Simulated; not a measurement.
Reactions of `CCCF`.

Program: an electronic-structure code. Geometries: PBE0-D4/def2-TZVP. ΔE: electronic, gas phase. CBS: MP2 limit from def2 TZ/QZ plus the TZ coupled-cluster correction, frozen cores. This one scheme is used for every species, atoms too. DFT in def2-TZVPP. Open shells (•) are unrestricted, without spin–orbit coupling. Spin–orbit coupling would lower the free atoms: a little for F. Bonds to Zn are less sure, by a few kJ/mol each and by 10 to 20 or more in all where they break to atoms, as the def2 sets lack core-valence functions. Scalar relativity is left out up to krypton. One conformer a species, not always the lowest.

```
                                      reaction  PBE-D4 (kcal/mol)  MP2/CBS(def2) (kcal/mol)  B2PLYP (kcal/mol)
       `CCCF` + `[SiH3]`• → `[CH2]CCF`• + SiH₄               14.5                      15.0               12.4
    `CCCF` + `O=CO` → `CCOC=O` + fluoromethane               10.9                      11.6               10.5
                     `CCCF` → `[CH2]CCF`• + H•              105.8                     109.8              107.5
                `CCCF` + CH₃OH → `COCCF` + CH₄                5.4                       7.8                5.7
         `CCCF` + `CC(O)F` → `CC(F)OCCF` + CH₄                7.4                       9.0                7.3
            `CCCF` → `CCF` + `[CH2]` (triplet)              105.2                     107.1              101.6
                     `CCCF` → ethane + `[CH]F`               92.8                      96.2               89.0
`CCCF` + `[NH2][ZnH]` → `FC[NH][ZnH]` + ethane               -0.6                       1.7               -0.1
       `CCCF` + `CC(N)=O` → `CNC(C)=O` + `CCF`                4.3                       5.6                4.7
               `CCCF` + F• → `[CH2]CCF`• + H–F              -35.2                     -36.9              -30.8
```

(1) Give the CCSD(T)/CBS values in the same order. (Best estimate.)

Largest T1 diagnostic: 0.018, for `[CH]F`.

Results:

(1) Computed: 12.8, 10.9, 110.0, 7.0, 7.9, 104.1, 89.8, 1.4, 5.3, -32.4 kcal/mol.

Wall-clock times of runs on species here (2 to 15 atoms): PBE0-D4/def2-TZVPP single point (21 runs), 0.15 to 10 s each on 2 to 4 threads, plus one NVIDIA H100 GPU for one of the runs; PBE0-D4/def2-TZVP vibrational analysis (17 runs), 1.2 s to 3.9 min each on 2 to 4 threads. They ran on various AMD EPYC, Arm Neoverse and Intel Xeon processors (where recorded). Some hosts and some GPUs were shared, so the times are rough. The program was a development build.
